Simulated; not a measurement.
**Nudged elastic band run: CH4BFSSe**

input.yaml

```yaml
crystal:
  periodic: [false, false, false]
  atoms:
    - { symbol: F, position_ang: [2.155575, 0.68446, 0.328909] }
    - { symbol: C, position_ang: [1.43513, 0.384705, -0.813385] }
    - { symbol: Se, position_ang: [0.464591, -1.330735, -0.656454] }
    - { symbol: B, position_ang: [-1.067409, -0.846041, 0.418192] }
    - { symbol: S, position_ang: [-1.349726, 0.790104, 1.105625] }
    - { symbol: H, position_ang: [2.127829, 0.27173, -1.644672] }
    - { symbol: H, position_ang: [0.726963, 1.188187, -1.001251] }
    - { symbol: H, position_ang: [-1.836284, -1.725289, 0.607597] }
    - { symbol: H, position_ang: [-2.568269, 0.536579, 1.63834] }
basis:
  gaussian: { orbitals: def2-mTZVP }
hamiltonian:
  xc: b3lyp
neb:
  order_check: false
  images: 9
  f_tol: 0.05
  max_iterations: 31
  final_atoms:
    - { symbol: F, position_ang: [2.32104127, 0.89997016, -0.0626475] }
    - { symbol: C, position_ang: [1.50751383, 0.14261435, -0.88579155] }
    - { symbol: Se, position_ang: [0.33461096, -1.06236644, 0.15058035] }
    - { symbol: B, position_ang: [-1.13270896, 0.15549515, 0.48200298] }
    - { symbol: S, position_ang: [-2.58598188, -0.24069348, 1.45429338] }
    - { symbol: H, position_ang: [2.13638467, -0.48520104, -1.51331768] }
    - { symbol: H, position_ang: [0.89163466, 0.81067719, -1.48195754] }
    - { symbol: H, position_ang: [-1.10455157, 1.24163141, 0.01176636] }
    - { symbol: H, position_ang: [-2.279543, -1.5084273, 1.82797222] }
  initial_path:
    images:
      - { positions_ang: [[2.155575, 0.68446, 0.328909], [1.43513, 0.384705, -0.813385], [0.464591, -1.330735, -0.656454], [-1.067409, -0.846041, 0.418192], [-1.349726, 0.790104, 1.105625], [2.127829, 0.27173, -1.644672], [0.726963, 1.188187, -1.001251], [-1.836284, -1.725289, 0.607597], [-2.568269, 0.536579, 1.63834]] }
      - { positions_ang: [[2.15499643, 0.47763201, 0.28759239], [1.39115225, 0.37706907, -0.79259338], [0.31271594, -1.23111021, -0.75703871], [-1.02137544, -0.85241314, 0.48039457], [-1.50883738, 0.71136259, 1.15218695], [2.05143838, 0.34809313, -1.64427262], [0.75464583, 1.20357273, -0.84412316], [-1.56168679, -1.71842551, 0.78195456], [-2.48464923, 0.63791932, 1.3188004]] }
      - { positions_ang: [[2.15441786, 0.27080401, 0.24627578], [1.34717451, 0.36943314, -0.77180177], [0.16084088, -1.13148542, -0.85762343], [-0.97534188, -0.85878527, 0.54259715], [-1.66794876, 0.63262118, 1.1987489], [1.97504776, 0.42445626, -1.64387324], [0.78232866, 1.21895847, -0.68699532], [-1.28708957, -1.71156201, 0.95631213], [-2.40102945, 0.73925965, 0.99926079]] }
      - { positions_ang: [[2.15383929, 0.06397602, 0.20495918], [1.30319676, 0.36179721, -0.75101015], [0.00896582, -1.03186063, -0.95820814], [-0.92930833, -0.86515741, 0.60479972], [-1.82706013, 0.55387977, 1.24531086], [1.89865713, 0.50081939, -1.64347387], [0.81001149, 1.2343442, -0.52986748], [-1.01249236, -1.70469852, 1.13066969], [-2.31740968, 0.84059997, 0.67972119]] }
      - { positions_ang: [[2.15326071, -0.14285197, 0.16364257], [1.25921902, 0.35416128, -0.73021854], [-0.14290923, -0.93223583, -1.05879285], [-0.88327477, -0.87152955, 0.6670023], [-1.98617151, 0.47513835, 1.29187281], [1.82226651, 0.57718252, -1.64307449], [0.83769433, 1.24972994, -0.37273963], [-0.73789515, -1.69783503, 1.30502726], [-2.23378991, 0.94194029, 0.36018158]] }
      - { positions_ang: [[2.15268214, -0.34967996, 0.12232596], [1.21524127, 0.34652535, -0.70942692], [-0.29478429, -0.83261104, -1.15937757], [-0.83724121, -0.87790168, 0.72920487], [-2.14528289, 0.39639694, 1.33843476], [1.74587589, 0.65354565, -1.64267511], [0.86537716, 1.26511567, -0.21561179], [-0.46329794, -1.69097154, 1.47938482], [-2.15017013, 1.04328061, 0.04064198]] }
      - { positions_ang: [[2.18635397, -0.09974994, 0.08533127], [1.27369578, 0.30574315, -0.74469985], [-0.16890524, -0.87856212, -0.89738598], [-0.89633476, -0.67122232, 0.67976449], [-2.23342269, 0.26897886, 1.36160648], [1.82397765, 0.42579631, -1.61680362], [0.87062866, 1.17422797, -0.46888094], [-0.59154866, -1.10445095, 1.18586113], [-2.1760447, 0.53293903, 0.39810802]] }
      - { positions_ang: [[2.2200258, 0.15018009, 0.04833657], [1.33215029, 0.26496095, -0.77997277], [-0.04302619, -0.9245132, -0.6353944], [-0.95542831, -0.46454295, 0.63032411], [-2.32156248, 0.14156077, 1.38477821], [1.9020794, 0.19804697, -1.59093214], [0.87588016, 1.08334028, -0.72215009], [-0.71979939, -0.51793036, 0.89233744], [-2.20191928, 0.02259745, 0.75557407]] }
      - { positions_ang: [[2.25369762, 0.40011011, 0.01134188], [1.39060481, 0.22417875, -0.8152457], [0.08285286, -0.97046428, -0.37340281], [-1.01452186, -0.25786358, 0.58088373], [-2.40970228, 0.01414269, 1.40794993], [1.98018116, -0.02970236, -1.56506065], [0.88113166, 0.99245258, -0.97541924], [-0.84805011, 0.06859023, 0.59881374], [-2.22779385, -0.48774413, 1.11304012]] }
      - { positions_ang: [[2.28736945, 0.65004013, -0.02565281], [1.44905932, 0.18339655, -0.85051862], [0.20873191, -1.01641536, -0.11141123], [-1.07361541, -0.05118422, 0.53144336], [-2.49784208, -0.11327539, 1.43112165], [2.05828292, -0.2574517, -1.53918917], [0.88638316, 0.90156489, -1.22868839], [-0.97630084, 0.65511082, 0.30529005], [-2.25366842, -0.99808572, 1.47050617]] }
      - { positions_ang: [[2.32104127, 0.89997016, -0.0626475], [1.50751383, 0.14261435, -0.88579155], [0.33461096, -1.06236644, 0.15058035], [-1.13270896, 0.15549515, 0.48200298], [-2.58598188, -0.24069348, 1.45429338], [2.13638467, -0.48520104, -1.51331768], [0.89163466, 0.81067719, -1.48195754], [-1.10455157, 1.24163141, 0.01176636], [-2.279543, -1.5084273, 1.82797222]] }
```

Launched with:

```bash
$ dft run input.yaml --threads 2 --pin off --max-ram 3072MiB --backend cpu --events-out ev --progress --plain --runs-dir out
```

Output, in part (warnings, iteration lines):

```
NEB end point (image 0): max|allowed force component| = 1.414e-2 eV/Å (the criterion of neb.relax_end_points is 1.000e-2)
NEB end point (image 10): max|allowed force component| = 1.402e-2 eV/Å (the criterion of neb.relax_end_points is 1.000e-2)
NEB iter   1: max|band force component| = 3.020e2 eV/Å  barrier→ = 98.6031 eV  barrier← = 98.6310 eV  Δτ_max = 0.2000 Å  (305 SCF iters)
NEB iter   2: max|band force component| = 1.330e2 eV/Å  barrier→ = 59.7420 eV  barrier← = 59.7698 eV  Δτ_max = 0.2000 Å  (304 SCF iters)
NEB iter   3: max|band force component| = 6.577e1 eV/Å  barrier→ = 27.4620 eV  barrier← = 27.4899 eV  Δτ_max = 0.1963 Å  (278 SCF iters)
NEB iter   4: max|band force component| = 3.498e1 eV/Å  barrier→ = 15.5578 eV  barrier← = 15.5856 eV  Δτ_max = 0.1976 Å  (273 SCF iters)
NEB iter   5: max|band force component| = 1.770e1 eV/Å  barrier→ = 8.4956 eV  barrier← = 8.5234 eV  Δτ_max = 0.1983 Å  (269 SCF iters)
NEB iter   6: max|band force component| = 8.934e0 eV/Å  barrier→ = 5.3883 eV  barrier← = 5.4162 eV  Δτ_max = 0.1993 Å  (270 SCF iters)
NEB iter   7: max|band force component| = 4.484e0 eV/Å  barrier→ = 3.7493 eV  barrier← = 3.7771 eV  Δτ_max = 0.2000 Å  (271 SCF iters)
NEB iter   8: max|band force component| = 2.110e0 eV/Å  barrier→ = 2.9331 eV  barrier← = 2.9609 eV  Δτ_max = 0.2000 Å  (268 SCF iters)
NEB iter   9: max|band force component| = 2.316e0 eV/Å  barrier→ = 2.5553 eV  barrier← = 2.5832 eV  Δτ_max = 0.1014 Å  (266 SCF iters)
NEB iter  10: max|band force component| = 2.441e0 eV/Å  barrier→ = 2.2159 eV  barrier← = 2.2437 eV  Δτ_max = 0.0503 Å  (269 SCF iters)
NEB iter  11: max|band force component| = 2.370e0 eV/Å  barrier→ = 2.0053 eV  barrier← = 2.0332 eV  Δτ_max = 0.0503 Å  (271 SCF iters)
NEB iter  12: max|band force component| = 2.331e0 eV/Å  barrier→ = 1.8475 eV  barrier← = 1.8753 eV  Δτ_max = 0.1024 Å  (271 SCF iters)
NEB iter  13: max|band force component| = 2.490e0 eV/Å  barrier→ = 1.5283 eV  barrier← = 1.5562 eV  Δτ_max = 0.2000 Å  (264 SCF iters)
NEB iter  14: max|band force component| = 2.329e0 eV/Å  barrier→ = 1.0180 eV  barrier← = 1.0459 eV  Δτ_max = 0.1958 Å  (263 SCF iters)
NEB iter  15: max|band force component| = 1.873e0 eV/Å  barrier→ = 0.5655 eV  barrier← = 0.5934 eV  Δτ_max = 0.2000 Å  (268 SCF iters)
NEB iter  16: max|band force component| = 1.294e0 eV/Å  barrier→ = 0.4589 eV  barrier← = 0.4868 eV  Δτ_max = 0.1980 Å  (265 SCF iters)
NEB iter  17: max|band force component| = 1.348e0 eV/Å  barrier→ = 0.4382 eV  barrier← = 0.4660 eV  Δτ_max = 0.1955 Å  (267 SCF iters)
NEB iter  18: max|band force component| = 1.976e0 eV/Å  barrier→ = 0.5037 eV  barrier← = 0.5315 eV  Δτ_max = 0.2000 Å  (257 SCF iters)
NEB iter  19: max|band force component| = 2.201e0 eV/Å  barrier→ = 0.6903 eV  barrier← = 0.7181 eV  Δτ_max = 0.2000 Å  (266 SCF iters)
NEB iter  20: max|band force component| = 2.467e0 eV/Å  barrier→ = 0.7969 eV  barrier← = 0.8248 eV  Δτ_max = 0.2000 Å  (267 SCF iters)
NEB iter  21: max|band force component| = 1.985e0 eV/Å  barrier→ = 0.7911 eV  barrier← = 0.8189 eV  Δτ_max = 0.2000 Å  (264 SCF iters)
NEB iter  22: max|band force component| = 6.109e-1 eV/Å  barrier→ = 0.5095 eV  barrier← = 0.5374 eV  Δτ_max = 0.1991 Å  (260 SCF iters)
NEB iter  23: max|band force component| = 5.571e-1 eV/Å  barrier→ = 0.4665 eV  barrier← = 0.4944 eV  Δτ_max = 0.1970 Å  (266 SCF iters)
NEB iter  24: max|band force component| = 4.684e-1 eV/Å  barrier→ = 0.4664 eV  barrier← = 0.4943 eV  CI = image 2  Δτ_max = 0.2000 Å  (267 SCF iters)
NEB iter  25: max|band force component| = 3.841e-1 eV/Å  barrier→ = 0.5799 eV  barrier← = 0.6077 eV  CI = image 2  Δτ_max = 0.1997 Å  (267 SCF iters)
NEB iter  26: max|band force component| = 2.855e-1 eV/Å  barrier→ = 0.5670 eV  barrier← = 0.5948 eV  CI = image 2  Δτ_max = 0.1997 Å  (252 SCF iters)
NEB iter  27: max|band force component| = 3.130e-1 eV/Å  barrier→ = 0.5503 eV  barrier← = 0.5781 eV  CI = image 2  Δτ_max = 0.1001 Å  (266 SCF iters)
NEB iter  28: max|band force component| = 2.040e-1 eV/Å  barrier→ = 0.5444 eV  barrier← = 0.5723 eV  CI = image 2  Δτ_max = 0.1000 Å  (265 SCF iters)
NEB iter  29: max|band force component| = 2.766e-1 eV/Å  barrier→ = 0.5420 eV  barrier← = 0.5699 eV  CI = image 2  Δτ_max = 0.0499 Å  (268 SCF iters)
NEB iter  30: max|band force component| = 2.261e-1 eV/Å  barrier→ = 0.5404 eV  barrier← = 0.5683 eV  CI = image 2  Δτ_max = 0.0498 Å  (262 SCF iters)
NEB iter  31: max|band force component| = 1.527e-1 eV/Å  barrier→ = 0.5397 eV  barrier← = 0.5676 eV  CI = image 2  Δτ_max = 0.1000 Å  (262 SCF iters)
Error: NEB band did not converge after 31 iterations: max|band force component| = 1.53e-1 eV/Å (threshold 5.0e-2); raise `neb.max_iterations` in a new run, which can start from the last band evaluated (`neb.initial_path`, with `crystal.atoms` and `neb.final_atoms` set to its first and last images), …
```

It did not converge within its limit. The band didn't meet its force threshold, so its energies are provisional: the largest band force was still 0.15 eV/Å, and over the last iterations the top stayed at 0.54 eV.

Final band (atoms are numbered from 1 in the order of the input):

```tsv
image	path coordinate (Å)	energy (eV)	dihedral Se3–B4–S5–H9 (°)
0	0.00	0.00	176
1	1.10	0.12	152
2	2.20	0.54	86
3	2.94	0.24	35
4	3.68	0.27	6
5	4.46	0.42	4
6	5.24	0.45	-3
7	6.02	0.31	-7
8	6.79	0.13	-8
9	7.57	0.01	-4
10	8.35	-0.03	1
```

Time of the run: 18 min on 2 threads of Arm Neoverse V2, on a shared host, peak memory 0.35 GiB.
